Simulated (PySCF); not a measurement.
# Simulated absorption spectrum

Compound: C5H4N2O2.
InChI=1S/C5H4N2O2/c1-2-4-6-5(3-8)9-7-4/h1,8H,3H2

Computed, not measured: TDDFT CAM-B3LYP/def2-SVPD, vertical, gas phase, core orbitals frozen in the response (PySCF 2.14.0, density-fitted response routines). One conformer (not necessarily the lowest) at the GFN2-xTB geometry, without solvent, vibrations or thermal averaging. Torsions of this conformer, `[CH:1]#[C:2][c:3]1[n:4][o:5][c:6]([CH2:7][OH:8])[n:9]1`: O5–C6–C7–O8 -163°, H–O8–C7–C6 -35°.

Each state is given a Gaussian of 0.25 eV full width at half maximum, with ε(max) = 2.175×10⁸ f / Δν̃ (Δν̃ the width in cm⁻¹). The width is an assumption, not a result. The curve ends short of the highest state used, and states not computed would add to its high-energy end.

E (eV), ε (L mol⁻¹ cm⁻¹) and a bar:
```
     5.32          0 
     5.35          0 
     5.38          0 
     5.41          1 
     5.44          2 
     5.47          4 
     5.50          8 
     5.54         20 
     5.57         39 
     5.60         80 
     5.63        168 
     5.66        347 #
     5.69        688 ##
     5.72       1292 ###
     5.75       2268 #####
     5.78       3700 ########
     5.81       5596 ############
     5.84       7831 #################
     5.87      10131 ######################
     5.90      12113 ###########################
     5.93      13386 #############################
     5.96      13671 ##############################
     5.99      12906 ############################
     6.02      11265 #########################
     6.05       9095 ####################
     6.08       6794 ###############
     6.11       4699 ##########
     6.14       3010 #######
     6.17       1788 ####
     6.20        986 ##
     6.23        505 #
     6.26        243 #
     6.29        112 
     6.32         54 
     6.35         35 
     6.38         42 
     6.41         77 
     6.44        162 
     6.48        441 #
     6.51        883 ##
     6.54       1653 ####
     6.57       2874 ######
     6.60       4626 ##########
     6.63       6883 ###############
```

(1) Locate the maxima and give the states behind the curve.

(2) Does any computed singlet lie in the visible range?

(3) On this curve, what absorbance would a 10⁻⁴ mol/L sample give at 222 nm over a 1 cm path?

(4) Coming from long wavelengths, where does ε first pass 100 L mol⁻¹ cm⁻¹?

Answers

(1) 208 nm (5.95 eV), ε about 14000, made up of S2 (98%) (ε in L mol⁻¹ cm⁻¹; maxima over ε = 5, shares over 10%). At its high-energy end, 6.63 eV, the curve is still rising (ε about 6900, from S5). The states used: S1 5.70 eV (f 0.0003); S2 5.95 eV (f 0.124); S3 6.04 eV (f 0.0038); S4 6.46 eV (f 0.0002); S5 6.76 eV (f 0.142); S6 6.99 eV (f 0.0013); S7 7.08 eV (f 0.015); S8 7.23 eV (f 0.024).

(2) No computed singlet lies in the visible range (380 to 750 nm); the lowest, at 218 nm, stands 2.44 eV above its violet end (3.26 eV).

(3) 222 nm is 5.585 eV, where ε is about 56 L mol⁻¹ cm⁻¹, so A = ε c l ≈ 0.0056 (Beer–Lambert, with the gas-phase spectrum and the assumed width).

(4) At about 221 nm (5.61 eV), 0.09 eV below S1.

Hardware: Arm Neoverse V1, one thread (shared host). Cost: 44 s.
